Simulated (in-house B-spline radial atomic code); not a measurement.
Inner levels of lawrencium as electrons are removed. A shift is the extra binding of the orbital against the neutral atom ([Rn] 5f14 7s2 7p1). The density at the nucleus is averaged over the nuclear charge. Computed with a B-spline radial code for spherical atoms: Dirac-Hartree-Fock, average of the configuration, finite nuclei.

| ion | configuration | shift of 4p3/2 (eV) | shift of 2p3/2 (eV) | shift of 3d5/2 (eV) | radius of 4p3/2 (bohr) | radius of 2p3/2 (bohr) | radius of 3d5/2 (bohr) | Σ<r²> (bohr²) | change of density at nucleus (bohr⁻³) |
| --- | --- | --- | --- | --- | --- | --- | --- | --- | --- |
| Lr24+ | [Xe] 4f14 5d10 5f1 | 588.67 | 601.73 | 602.29 | 0.2996 | 0.049206 | 0.12257 | 11.592 | -5978.8 |
| Lr25+ | [Xe] 4f14 5d10 | 626.88 | 641.49 | 642.29 | 0.29944 | 0.049207 | 0.12256 | 10.917 | -5539.1 |
| Lr26+ | [Xe] 4f14 5d9 | 668.37 | 687.04 | 686.31 | 0.29926 | 0.049205 | 0.12255 | 10.357 | -4782 |
| Lr27+ | [Xe] 4f14 5d8 | ? | ? | ? | ? | ? | ? | ? | ? |
| Lr28+ | [Xe] 4f14 5d7 | 753.03 | 780.43 | 776.4 | 0.29886 | 0.049203 | 0.12251 | 9.2853 | -3194.8 |
| Lr29+ | [Xe] 4f14 5d6 | 796.19 | 828.27 | 822.47 | 0.29865 | 0.049201 | 0.12249 | 8.7713 | -2364.8 |
| Lr30+ | [Xe] 4f14 5d5 | ? | ? | ? | ? | ? | ? | ? | ? |
| Lr31+ | [Xe] 4f14 5d4 | 884.13 | 926.23 | 916.64 | 0.2982 | 0.049198 | 0.12245 | 7.7844 | -632 |
| Lr32+ | [Xe] 4f14 5d3 | 928.91 | 976.33 | 964.72 | 0.29796 | 0.049196 | 0.12243 | 7.3104 | 270.6 |
| Lr33+ | [Xe] 4f14 5d2 | 974.22 | 1027.19 | 1013.47 | 0.29771 | 0.049194 | 0.12241 | 6.8485 | 1197.4 |
| Lr34+ | [Xe] 4f14 5d1 | 1020.05 | 1078.79 | 1062.89 | 0.29746 | 0.049193 | 0.12239 | 6.3984 | 2148.3 |
| Lr35+ | [Xe] 4f14 | 1066.41 | 1131.13 | 1112.96 | 0.29719 | 0.049191 | 0.12236 | 5.9596 | 3123.3 |
| Lr36+ | [Kr] 4d10 4f14 5s2 5p5 | 1115.43 | 1187.38 | 1166.48 | 0.29728 | 0.049188 | 0.12233 | 5.585 | 3131 |
| Lr37+ | [Kr] 4d10 4f14 5s2 5p4 | ? | ? | ? | ? | ? | ? | ? | ? |
| Lr38+ | [Kr] 4d10 4f14 5s2 5p3 | 1214.77 | 1301.79 | 1275.21 | 0.29666 | 0.049183 | 0.12228 | 4.8582 | 3120.1 |
| Lr39+ | [Kr] 4d10 4f14 5s2 5p2 | 1265.08 | 1359.96 | 1330.4 | 0.29634 | 0.049181 | 0.12225 | 4.5054 | 3100.4 |

Task: Fill in the row of Lr27+.

Result: shift of 4p3/2 (eV): 710.42; shift of 2p3/2 (eV): 733.35; shift of 3d5/2 (eV): 731.01; radius of 4p3/2 (bohr): 0.29906; radius of 2p3/2 (bohr): 0.049204; radius of 3d5/2 (bohr): 0.12253; Σ<r²> (bohr²): 9.8137; change of density at nucleus (bohr⁻³): -4000.6.

Task: Fill in the row of Lr30+.

Result: shift of 4p3/2 (eV): 839.89; shift of 2p3/2 (eV): 876.87; shift of 3d5/2 (eV): 869.22; radius of 4p3/2 (bohr): 0.29842; radius of 2p3/2 (bohr): 0.0492; radius of 3d5/2 (bohr): 0.12247; Σ<r²> (bohr²): 8.2712; change of density at nucleus (bohr⁻³): -1510.5.

Task: Fill in the row of Lr37+.

Result: shift of 4p3/2 (eV): 1164.89; shift of 2p3/2 (eV): 1244.26; shift of 3d5/2 (eV): 1220.57; radius of 4p3/2 (bohr): 0.29697; radius of 2p3/2 (bohr): 0.049186; radius of 3d5/2 (bohr): 0.12231; Σ<r²> (bohr²): 5.2179; change of density at nucleus (bohr⁻³): 3130.1.

Time and hardware: 17 timed runs behind this took 0.88 to 3.3 s of wall time each (median 1.2 s), on one thread (processor not recorded).
